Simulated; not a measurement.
Effect of the nuclear size on the seaborgium ion Sg+, [Rn] 5f14 6d3 7s2. All-electron calculation, Dirac Kohn-Sham, LDA (Slater exchange, Perdew-Wang correlation), spin-unpolarised, spherical densities, finite nucleus; open shells fill j = l - 1/2 first; Fermi nuclear charge, rms radius 5.97 fm. Program: a radial shooting solver on a logarithmic mesh with Libxc functionals. The rms radius is varied about that value; shifts are against it.

rms radius (fm)  total energy shift (eV)  density at nucleus (e/bohr^3)  1s1/2 shift (meV)  2s1/2 shift (meV)  6s1/2 shift (meV)  6p1/2 shift (meV)  7s1/2 shift (meV)  6d3/2 shift (meV)  7p1/2 (empty) shift (meV)
4.8926                              -489                      2.395e+07            -179000             -35500               -143              -8.21              -14.1               8.28                       2.02
5.6146                              -162                      2.145e+07             -59600             -11800              -47.6              -2.75              -4.68               2.75                      0.670
5.9666                                 0                      2.043e+07              0.000              0.000              0.000              0.000              0.000              0.000                      0.000
6.3007                               156                      1.956e+07              57300              11300               45.7               2.66               4.49              -2.64                     -0.642
7.4165                               689                      1.715e+07             253000              49900                201               11.9               19.8              -11.7                      -2.82

Slopes of the eigenvalues against <r^2> in GHz/fm^2, as finite differences over the two radii next to the reference (eigenvalue slopes, not the field-shift constants of lines): 1s1/2 3460000, 2s1/2 684000, 6s1/2 2760, 6p1/2 160, 7s1/2 271, 6d3/2 -160, 7p1/2 (empty) -38.8.

Run times: 5 timed runs behind this needed 0.41 to 0.45 s of wall time each (median 0.43 s), on one thread (processor not recorded).
